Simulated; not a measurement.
Consider the formal exchange of groups at a B–N bond: `OB[NH][GaH2]` + `C=CF` → `OBF` + `C=C[NH][GaH2]`.

Isolated molecules relaxed with PBE0-D4/def2-TZVP; ΔE leaves out vibrations. CCSD(T)/CBS is the MP2 limit (def2-TZVPP, def2-QZVPP) plus CCSD(T) − MP2 in def2-TZVPP, frozen cores. This one scheme is used for every species. DFT in def2-TZVPP. For Ga outer-core shells are correlated without core-valence functions, which leaves a few kJ/mol of doubt a bond. Scalar relativity is left out up to krypton. Each species was taken in one conformer, which may not be the lowest. Close contacts that the SMILES don't draw, and that count in the energies: Ga···O 2.21 Å in `OB[NH][GaH2]`.

```csv
level,ΔE (kcal/mol)
CAM-B3LYP,-22.0
LC-ωPBE,-20.2
```

(1) What does CCSD(T)/CBS give? (An estimate is asked.)

Largest T1 diagnostic among the species: 0.014.

Results:

(1) The program gave: -21.8 kcal/mol. The listed levels differ from it by -0.2, 1.6 kcal/mol.

From PBE to PBE0 (25 % exact exchange), in def2-TZVPP and without D4, ΔE moves by +0.9 kcal/mol. Leaving LDA and LC-ωPBE aside and taking each functional with its dispersion term where it has one, the values, not all of them listed here, spread over 4.1 kcal/mol, from BLYP-D4 to ωB97M-V. LDA lies +1.6 kcal/mol from PBE without D4. At CCSD(T), def2-SVP lies −1.2 kcal/mol from the extrapolated value and def2-TZVPP +0.7 kcal/mol.

CCSD(T)/CBS has its own doubt, a few kJ/mol and more with outer-core shells, so smaller differences from it don't rank the levels.

Wall times of runs on species here (5 to 10 atoms): BLYP-D4/def2-TZVPP single point (4 runs), 0.9 to 3 s each; CCSD(T)/def2-SVP single point (4 runs), 0.65 to 6.5 s each; MP2/def2-QZVPP single point (3 runs), 5.5 to 26 s each; PBE0-D4/def2-TZVP vibrational analysis (4 runs), 30 s to 2.4 min each. They ran on 2 to 4 threads of Arm Neoverse V2 (where recorded). Some hosts were shared, so the times are rough. The program was a development build.
